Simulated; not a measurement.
Consider the formal exchange of groups at the Al–B bond: `F[BH][AlH2]` + `BCO` → `OC[BH][AlH2]` + `BF`.

Calculated with an electronic-structure code (gas phase, PBE0-D4/def2-TZVP geometries, no zero-point term in ΔE). CBS: MP2 limit from def2 TZ/QZ plus the TZ coupled-cluster correction, frozen cores. This one scheme is used for every species. Functionals use def2-TZVPP. B3LYP here is the variant with VWN-RPA as its local correlation; programs differ in this. Each species was taken in one conformer, which may not be the lowest. Close contacts that the SMILES don't draw, and that count in the energies: O···B 1.68 Å in `BCO`.

**Question.** Is it downhill or uphill in electronic energy at CCSD(T)/CBS, and by how much? (Estimate.)

**Answer.** Computed: Downhill: ΔE = -11.8 kJ/mol.

**Question.** What do these levels give: r2SCAN-D4, BHLYP-D4, PBE0, B3LYP, LC-ωPBE, CCSD/def2-SVP? (An estimate is asked.)

**Answer.** The program gave: r2SCAN-D4 -8.2, BHLYP-D4 -22.9, PBE0 -8.4, B3LYP -14.5, LC-ωPBE -4.4, CCSD/def2-SVP -8.9 kJ/mol.

Largest T1 diagnostic among the species: 0.014.

From PBE to PBE0 (25 % exact exchange), in def2-TZVPP and without D4, ΔE moves by −5.4 kJ/mol. Leaving LDA and LC-ωPBE aside and taking each functional with its dispersion term where it has one, the values, not all of them listed here, spread over 18.9 kJ/mol, from BHLYP-D4 to PBE-D4. LDA lies +8.7 kJ/mol from PBE without D4.

Wall-clock times of runs on species here (4 to 10 atoms): CCSD(T)/def2-SVP single point (4 runs), 0.2 to 3.4 s each; BHLYP-D4/def2-TZVPP single point (4 runs), 0.35 to 3.5 s each; r2SCAN-D4/def2-TZVPP single point (4 runs), 0.7 to 6.5 s each; PBE0-D4/def2-TZVP vibrational analysis (4 runs), 2.1 s to 2.5 min each. They ran on 2 threads of Arm Neoverse V1 or Arm Neoverse V2 (where recorded). Some hosts were shared, and the program was a development build.
